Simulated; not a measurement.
Two members of one family (Oligo(selenophene)), computed with an electronic-structure code in the gas phase. The two geometries come from different levels. Binding counts from free atoms in the multiplicity of their measured ground term, without zero-point energy. The structures are stationary points that may keep the symmetry of their start.

First: c1c[se]c(-c2ccc(-c3ccc(-c4ccc(-c5ccc[se]5)[se]4)[se]3)[se]2)c1 (singlet, charge 0, PBE-D4/def2-SVP geometry).

```xyz
37

C    -6.6272    3.8438   -4.9318
C    -6.8622    2.6366   -5.5573
Se   -5.7145    1.3046   -4.9259
C    -4.9507    2.6029   -3.7737
C    -3.8733    2.2938   -2.8650
C    -3.2382    3.1551   -1.9704
C    -2.2039    2.5873   -1.1908
C    -1.9399    1.2343   -1.4072
C    -0.9664    0.3906   -0.7779
C    -0.7020   -0.9634   -0.9917
C     0.3315   -1.5273   -0.2097
C     0.9676   -0.6637    0.6833
C     2.0377   -0.9332    1.5993
C     2.6693   -0.0640    2.4898
C     3.7048   -0.6230    3.2748
C     3.9727   -1.9746    3.0674
C     4.9529   -2.8123    3.7056
C     5.2244   -4.1619    3.4985
C     6.2688   -4.7144    4.2952
C     6.8683   -3.8286    5.1662
Se    6.1146   -2.1229    5.0419
Se    2.8079   -2.6636    1.7363
Se    0.2031    1.0700    0.5543
Se   -3.1112    0.5629   -2.7423
C    -5.5862    3.8290   -3.9595
H    -7.2038    4.7495   -5.1708
H    -7.6063    2.4099   -6.3319
H    -3.5285    4.2111   -1.8800
H    -1.6341    3.1730   -0.4533
H    -1.2710   -1.5531   -1.7277
H     0.6240   -2.5856   -0.2952
H     2.3742    0.9928    2.5721
H     4.2702   -0.0285    4.0101
H     4.6627   -4.7582    2.7619
H     6.5769   -5.7679    4.2236
H     7.6850   -4.0246    5.8713
H    -5.2971    4.7236   -3.3896
```

| level | HOMO (eV) | LUMO (eV) | gap (eV) | binding per atom (eV) |
| --- | --- | --- | --- | --- |
| PBE-D4/def2-SVP | -4.43 | -2.94 | 1.50 | 5.32 |
| PBE-D4/def2-TZVP | -4.49 | -3.04 | 1.45 | 5.24 |
| PBE0-D4/def2-SVP | -5.19 | -2.48 | 2.71 | 5.17 |
| PBE0-D4/def2-TZVP | -5.19 | -2.53 | 2.65 | 5.09 |

Second: c1c[se]c(-c2ccc(-c3ccc(-c4ccc(-c5ccc(-c6ccc[se]6)[se]5)[se]4)[se]3)[se]2)c1 (singlet, charge 0, r2SCAN-D4/def2-SVP geometry).

| atom | x (Å) | y (Å) | z (Å) |
| --- | --- | --- | --- |
| C1 | -7.1130 | 8.5371 | -0.3644 |
| C2 | -6.1685 | 9.3628 | 0.1968 |
| Se3 | -4.5851 | 8.4512 | 0.5358 |
| C4 | -5.3992 | 6.9029 | -0.1678 |
| C5 | -4.7182 | 5.6370 | -0.2506 |
| C6 | -5.2156 | 4.4399 | -0.7482 |
| C7 | -4.3318 | 3.3415 | -0.7131 |
| C8 | -3.0698 | 3.5870 | -0.1846 |
| C9 | -1.9731 | 2.6847 | -0.0191 |
| C10 | -0.7116 | 2.9323 | 0.5090 |
| C11 | 0.1708 | 1.8342 | 0.5445 |
| C12 | -0.3254 | 0.6341 | 0.0475 |
| C13 | 0.3244 | -0.6349 | -0.0478 |
| C14 | -0.1723 | -1.8352 | -0.5435 |
| C15 | 0.7109 | -2.9328 | -0.5084 |
| C16 | 1.9727 | -2.6849 | 0.0183 |
| C17 | 3.0701 | -3.5867 | 0.1834 |
| C18 | 4.3318 | -3.3415 | 0.7132 |
| C19 | 5.2156 | -4.4398 | 0.7483 |
| C20 | 4.7185 | -5.6367 | 0.2494 |
| C21 | 5.3999 | -6.9023 | 0.1675 |
| C22 | 6.6987 | -7.1934 | 0.5613 |
| C23 | 7.1140 | -8.5362 | 0.3627 |
| C24 | 6.1691 | -9.3635 | -0.1944 |
| Se25 | 4.5837 | -8.4522 | -0.5302 |
| Se26 | 2.9455 | -5.3982 | -0.3418 |
| Se27 | 2.1065 | -0.8727 | 0.5408 |
| Se28 | -2.1054 | 0.8735 | -0.5447 |
| Se29 | -2.9441 | 5.3993 | 0.3388 |
| C30 | -6.6973 | 7.1945 | -0.5643 |
| H31 | -8.1110 | 8.8934 | -0.6354 |
| H32 | -6.2616 | 10.4214 | 0.4406 |
| H33 | -6.2313 | 4.3595 | -1.1426 |
| H34 | -4.6170 | 2.3500 | -1.0786 |
| H35 | -0.4252 | 3.9222 | 0.8745 |
| H36 | 1.1869 | 1.9148 | 0.9399 |
| H37 | -1.1897 | -1.9169 | -0.9357 |
| H38 | 0.4244 | -3.9240 | -0.8712 |
| H39 | 4.6167 | -2.3502 | 1.0800 |
| H40 | 6.2302 | -4.3602 | 1.1446 |
| H41 | 7.3516 | -6.4321 | 0.9948 |
| H42 | 8.1131 | -8.8917 | 0.6320 |
| H43 | 6.2609 | -10.4219 | -0.4355 |
| H44 | -7.3497 | 6.4348 | -1.0019 |

Task: Estimate the same table for the second.

Result: 
```tsv
level	HOMO (eV)	LUMO (eV)	gap (eV)	binding per atom (eV)
PBE-D4/def2-SVP	-4.38	-2.98	1.39	5.34
PBE-D4/def2-TZVP	-4.43	-3.08	1.35	5.27
PBE0-D4/def2-SVP	-5.12	-2.54	2.57	5.19
PBE0-D4/def2-TZVP	-5.11	-2.59	2.52	5.12
```

Wall time of the runs: PBE-D4/def2-SVP single point (5 runs, 37 to 44 atoms), 3.7 to 8 s each; PBE-D4/def2-TZVP single point (5 runs, 37 to 44 atoms), 7.5 to 12 s each; PBE0-D4/def2-SVP single point (5 runs, 37 to 44 atoms), 4.2 to 15 s each; PBE0-D4/def2-TZVP single point (5 runs, 37 to 44 atoms), 6 to 33 s each; r2SCAN-D4/def2-SVP relaxation (44 atoms), 23 s; PBE-D4/def2-SVP relaxation (37 atoms), 26 s. They ran on one NVIDIA H100 GPU, with 2 threads of AMD EPYC 7R13. Launch command: `dft run in.yaml --threads 2 --pin off --events-out ev --progress --plain --max-ram 22528MiB --backend cuda --devices 0, --max-vram 18GiB`. This isn't a like-for-like benchmark. The hosts and some GPUs were shared, and the program was a development build.
